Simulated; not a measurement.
Species: Ar4+. Configuration: [Ne] 3s1.5 3p2 4s0.5 (fractional occupations, a model configuration). Method: scalar-relativistic Kohn-Sham, r2SCAN, spin-polarised, spherical densities, finite nucleus; open shells are filled with parallel spins first; meta-GGA in the generalised Kohn-Sham scheme; Fermi nuclear charge, rms radius 3.4274 fm; computed with a radial shooting solver on a logarithmic mesh with Libxc functionals.

X-ray form factor f0, the Fourier transform of the density (f0(0) = 14):

sin(theta)/lambda (1/angstrom),f0 (electrons)
0.05,13.777
0.1,13.185
0.15,12.397
0.2,11.562
0.25,10.758
0.3,10.013
0.4,8.726
0.5,7.719
0.6,6.921
0.8,5.591
1,4.409
1.25,3.219
1.5,2.410
2,1.611

The run behind this took 0.12 s (wall time) on one thread of Arm Neoverse V2. The host was shared with other jobs.
